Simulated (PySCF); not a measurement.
Isomers of C5H15NSi2, from PBE0-D3(BJ)/def2-SVP geometry optimisation, gas phase (PySCF). One conformer each, no zero-point energy, no frequencies.

Question: Which is lowest in electronic energy at this level?
A. `[CH2:1]=[CH:2][Si@@H:3]([CH2:4][CH2:5][CH3:6])[SiH2:7][NH2:8]` with C1–C2–Si3–C4 -116°, C2–Si3–C4–C5 54°, Si3–C4–C5–C6 61°, C2–Si3–Si7–N8 84°, Si3–Si7–N8–H -43° and 178°: A = 1549, B = 933.2, C = 763.6 MHz, dipole 1.02 D
B. `[CH3:1][N:2]([SiH2:3][SiH3:4])[CH:5]1[CH2:6][CH2:7][CH2:8]1` with C1–N2–Si3–Si4 -19°, C1–N2–C5–C6 -72°, N2–C5–C6–C7 -146°, C5–C6–C7–C8 21°, C6–C7–C8–C5 -21°, N2–C5–C8–C7 146°: A = 3238, B = 688.7, C = 612.9 MHz, dipole 1.31 D
C. `[CH3:1][CH2:2]/[CH:3]=[CH:4]\[SiH2:5][NH:6][SiH2:7][CH3:8]` with C1–C2–C3–C4 -122°, C3–C4–Si5–N6 145°, C4–Si5–N6–Si7 117°, Si5–N6–Si7–C8 -110°: A = 4068, B = 441.9, C = 423.9 MHz, dipole 1.67 D
D. `[CH3:1]/[CH:2]=[CH:3]\[CH2:4][SiH2:5][SiH2:6][NH:7][CH3:8]` with C2–C3–C4–Si5 -98°, C3–C4–Si5–Si6 64°, C4–Si5–Si6–N7 179°, Si5–Si6–N7–C8 -53°: A = 2322, B = 687.1, C = 572.3 MHz, dipole 0.88 D
E. `[CH3:1][SiH2:2]/[CH:3]=[CH:4]\[SiH2:5][N:6]([CH3:7])[CH3:8]` with C1–Si2–C3–C4 -99°, C3–C4–Si5–N6 48°, C4–Si5–N6–C7 -144°: A = 1635, B = 1089, C = 828.1 MHz, dipole 1.35 D

Answer: C. That is `[SiH2](N[SiH2]/C=C\CC)C`, 17.4 kcal/mol below the next.

| SMILES | mapped SMILES | E (Eh) | relative (kcal/mol) | relative (kJ/mol) | dipole (D) |
| --- | --- | --- | --- | --- | --- |
| CC/C=C\[SiH2]N[SiH2]C | [CH3:1][CH2:2]/[CH:3]=[CH:4]\[SiH2:5][NH:6][SiH2:7][CH3:8] | -832.43255 | 0.0 | 0.0 | 1.67 |
| C=C[Si@@H](CCC)[SiH2]N | [CH2:1]=[CH:2][Si@@H:3]([CH2:4][CH2:5][CH3:6])[SiH2:7][NH2:8] | -832.40477 | 17.4 | 72.9 | 1.02 |
| C/C=C\C[SiH2][SiH2]NC | [CH3:1]/[CH:2]=[CH:3]\[CH2:4][SiH2:5][SiH2:6][NH:7][CH3:8] | -832.39177 | 25.6 | 107.1 | 0.88 |
| C[SiH2]/C=C\[SiH2]N(C)C | [CH3:1][SiH2:2]/[CH:3]=[CH:4]\[SiH2:5][N:6]([CH3:7])[CH3:8] | -832.38901 | 27.3 | 114.3 | 1.35 |
| CN([SiH2][SiH3])C1CCC1 | [CH3:1][N:2]([SiH2:3][SiH3:4])[CH:5]1[CH2:6][CH2:7][CH2:8]1 | -832.37499 | 36.1 | 151.1 | 1.31 |

As drawn, the lowest has an N–H bond, an Si–C bond and a C=C bond outside aromatic rings, which the highest lacks; the highest has a four-membered ring and an Si–Si bond, which the lowest lacks.

Cost: 5 timed runs behind this (PBE0-D3(BJ)/def2-SVP geometry optimisation; inputs of 23 atoms) took 2.9 to 6.8 min of wall time each (median 5.5 min), on one thread of various AMD EPYC, Arm Neoverse and Intel Xeon processors (where recorded). Some hosts were shared with other jobs.
